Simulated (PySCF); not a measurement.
PySCF 2.14 output of an unrestricted revPBE calculation on a single atom or ion in aug-cc-pwCVTZ-DK3 with one added diffuse shell each of s, d, f type (12s10p9d6f1g, 138 functions), with the spin-free X2C one-electron Hamiltonian (Gaussian nucleus):

```
SCF conv_tol = 1e-09
number electrons alpha = 43  beta = 41
    Y. Zhang and W. Yang.,  Phys. Rev. Lett. 80, 890 (1998)
    J. P. Perdew, K. Burke, and M. Ernzerhof.,  Phys. Rev. Lett. 77, 3865 (1996)
    J. P. Perdew, K. Burke, and M. Ernzerhof.,  Phys. Rev. Lett. 78, 1396 (1997)
cycle= 1 E= -22196.3405264238  delta_E= -0.0256  |g|= 0.217  |ddm|= 1.45
cycle= 2 E= -22196.3414254165  delta_E= -0.000899  |g|= 0.153  |ddm|=  0.4
cycle= 3 E= -22196.3425975778  delta_E= -0.00117  |g|= 0.0205  |ddm|= 0.14
cycle= 4 E= -22196.3426644804  delta_E= -6.69e-05  |g|= 0.00159  |ddm|= 0.0209
cycle= 5 E= -22196.3426655037  delta_E= -1.02e-06  |g|= 0.00022  |ddm|= 0.00379
cycle= 6 E= -22196.342665527  delta_E= -2.33e-08  |g|= 1.79e-05  |ddm|= 0.000593
cycle= 7 E= -22196.3426655271  delta_E= -1.78e-10  |g|= 3.34e-06  |ddm|= 7.72e-05
converged SCF energy = -22196.3426655271  <S^2> = 2.003909  2S+1 = 3.0026049
```

The run itself started from symmetry-adapted Hartree-Fock orbitals and held the occupation by maximum overlap, on a logarithmic radial grid, so the iterations belong to that start.

Task: Which element, charge and spin multiplicity is this?

Result: Po (polonium, neutral), multiplicity 3; the state was [Xe] 4f14 5d10 6s2 6p4, high-spin 3P determinant.

Spin-orbit coupling is strong in this species (close to jj coupling), so the high-spin LS determinant is a model state, not a physical level.
